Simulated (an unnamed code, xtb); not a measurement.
**CH3Cl2Si+: which of two structures lies lower**

Structure X: a singlet given by its coordinates. Structure Y: `C[Si+](Cl)Cl`, a singlet. Both are isolated ions in the gas phase, relaxed with r2SCAN-D4/def2-SVP.

X (Å):

```yaml
atoms:
  - { symbol: C, position_ang: [0.2105, 0.4433, 0.9261] }
  - { symbol: Cl, position_ang: [-1.4339, 3.0088, -0.3601] }
  - { symbol: Cl, position_ang: [0.8933, 0.3873, -0.8584] }
  - { symbol: Si, position_ang: [0.2413, 2.1813, 0.3234] }
  - { symbol: H, position_ang: [0.9936, 0.0529, 1.5903] }
  - { symbol: H, position_ang: [-0.7273, -0.1284, 0.9363] }
  - { symbol: H, position_ang: [1.4119, 3.0406, 0.5470] }
```

Close contacts (Å): C1–Cl3 1.91, C1–Si4 1.84, Cl2–Si4 1.99, Cl3–Si4 2.25, C1–H5 1.10, C1–H6 1.10, Si4–H7 1.47.

Y (Å):

```xyz
7

C     0.4002    1.7324    1.2381
Cl   -1.6395    0.9736   -1.2698
Cl    1.4739   -0.3025   -1.1542
Si    0.0976    0.8563   -0.3236
H     1.4693    1.9786    1.3420
H     0.1201    1.0554    2.0684
H    -0.2253    2.6369    1.3032
```

Runs give these differences E(Y) − E(X): GFN2-xTB −147.9 kJ/mol; HF/STO-3G −165.6 kJ/mol (at GFN2-xTB geometries); r2SCAN-D4/def2-SVP//GFN2-xTB −187.6 kJ/mol.

Estimate E(Y) − E(X) at the level CCSD(T)/def2-TZVP.

Calculated at CCSD(T)/def2-TZVP: E(Y) − E(X) = −159.6 kJ/mol, so structure Y lies lower.

Level by level:

```
                       level            geometry  E(Y) − E(X) (kJ/mol)  departure from the last row (kJ/mol)  job, with rough time for the two
                    GFN2-xTB            GFN2-xTB                  −147.9                                 +11.7                      optimisation
                   HF/STO-3G            GFN2-xTB                  −165.6                                  −6.0              single point, 0.28 s
r2SCAN-D4/def2-SVP//GFN2-xTB            GFN2-xTB                  −187.6                                 −28.1                 single point, 2 s
          r2SCAN-D4/def2-SVP  r2SCAN-D4/def2-SVP                  −167.3                                  −7.7                optimisation, 26 s
                HF/def2-TZVP  r2SCAN-D4/def2-SVP                  −169.5                                  −9.9           part of the CCSD(T) run
               MP2/def2-TZVP  r2SCAN-D4/def2-SVP                  −165.7                                  −6.1           part of the CCSD(T) run
           CCSD(T)/def2-TZVP  r2SCAN-D4/def2-SVP                  −159.6                                                      single point, 43 s
```

None of the levels shown reverses the order. The largest departure from CCSD(T)/def2-TZVP is that of r2SCAN-D4/def2-SVP//GFN2-xTB, 28.1 kJ/mol.

With harmonic frequencies from r2SCAN-D4/def2-SVP (ideal gas, rigid rotor, one conformer each, 298.15 K, 1 atm): on the last row, ΔE + ΔZPE = −155.7 kJ/mol. A mode under 50 cm⁻¹ makes harmonic enthalpies and free energies unreliable, so none is given.

The correlated steps freeze 16 core orbitals. Run with the unnamed code, xtb 6.7.1; the last row on 2 threads of Intel(R) Xeon(R) Platinum 8488C (Sapphire Rapids) on a shared host.
